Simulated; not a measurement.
The gradient vanishes at this geometry of SrH2.

```xyz
3

Sr     0.0000     0.0000     0.0000
H      0.0000     0.0000     2.2358
H      0.0000     0.0000    -2.2358
```
Charge 0, spin multiplicity 1.

Q: A frequency calculation with MP2/def2-TZVP with def2 ECPs, restricted, no frozen orbitals follows. What does it show?

A: Saddle of order 2, 164i, 164i cm⁻¹. Harmonic wavenumbers (cm⁻¹): 164i, 164i, 1109, 1225. The lowest imaginary mode moves mainly H2, H3. Stepping along it and relaxing lowers the energy by 0.71 kcal/mol: the bonds are kept, in a shape that is bent, 140° (that point against this one: sorted bond angles differing by up to 40°), and the point group is then C2v (minimum).
